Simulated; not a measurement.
`[CH3][Ge][O][SiH3]` → `[SiH3][GeH]1[CH2][O]1`  (isomerisation)

Calculated with an electronic-structure code (gas phase, PBE0-D4/def2-TZVP geometries, no zero-point term in ΔE). CCSD(T)/CBS is the MP2 limit (def2-TZVPP, def2-QZVPP) plus CCSD(T) − MP2 in def2-TZVPP, frozen cores. DFT in def2-TZVPP. For Ge outer-core shells are correlated without core-valence functions, which leaves a few kJ/mol of doubt a bond. Scalar relativity is left out up to krypton. One conformer a species, not always the lowest.

Is it downhill or uphill in electronic energy at CCSD(T)/CBS, and by how much? (Best estimate.)

The program gave: Uphill: ΔE = +248.1 kJ/mol.

What do these levels give: PBE, HF/def2-TZVPP, MP2/def2-TZVPP, MP2/def2-QZVPP, MP2/CBS(def2), CCSD/CBS(def2)? (Best estimate.)

Computed: PBE 216.9, HF/def2-TZVPP 297.0, MP2/def2-TZVPP 243.2, MP2/def2-QZVPP 247.9, MP2/CBS(def2) 249.9, CCSD/CBS(def2) 258.1 kJ/mol.

Largest T1 diagnostic among the species: 0.015.

From PBE to PBE0 (25 % exact exchange), in def2-TZVPP and without D4, ΔE moves by +10.9 kJ/mol. In def2-TZVPP, CCSD(T) changes the Hartree–Fock value by −55.5 kJ/mol (the triples alone add −10.0 kJ/mol) and MP2 changes it by −53.8 kJ/mol.

Wall times of runs on species here (10 atoms): PBE0-D4/def2-TZVPP single point (2 runs), 2.7 to 6.5 s each on 2 to 4 threads; PBE0-D4/def2-TZVP vibrational analysis, 7.9 min on 2 threads. The processor was Arm Neoverse V2 (where recorded). Some hosts were shared with other jobs. The program was a development build.
